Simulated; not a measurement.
The gradient vanishes at this geometry of C2H6AlN, reached from a start meant as C2H6AlN (point group C1).

```xyz
10

H     -2.4383     0.3566    -0.1855
N     -0.8229    -0.6078    -0.6797
C     -2.0254    -0.2472    -1.0340
C     -0.0453    -0.3106     0.5567
Al     1.6181     0.7359     0.2289
H     -0.2904    -1.1653    -1.3555
H      0.2060    -1.2669     1.0528
H     -0.7212     0.2254     1.2420
H      2.1912     1.6953     1.3669
H      2.3280     0.5844    -1.1927
```
Charge 0, spin multiplicity 1.

**Question.** Minimum or saddle, according to PBE/def2-TZVP, restricted as run?

**Answer.** Minimum. Harmonic wavenumbers (cm⁻¹): 77, 117, 182, 387, 462, 484, 573, 664, 692, 754, 892, 1063, 1114, 1133, 1236, 1376, 1436, 1479, 1868, 1885, 2814, 2935, 3009, 3363. Another start of this set ends 69.9 kcal/mol lower at this level ([CH2][CH][NH][AlH2]; Cs). The multiplicity was held at 1; other spin states were not compared, and one may lie lower.
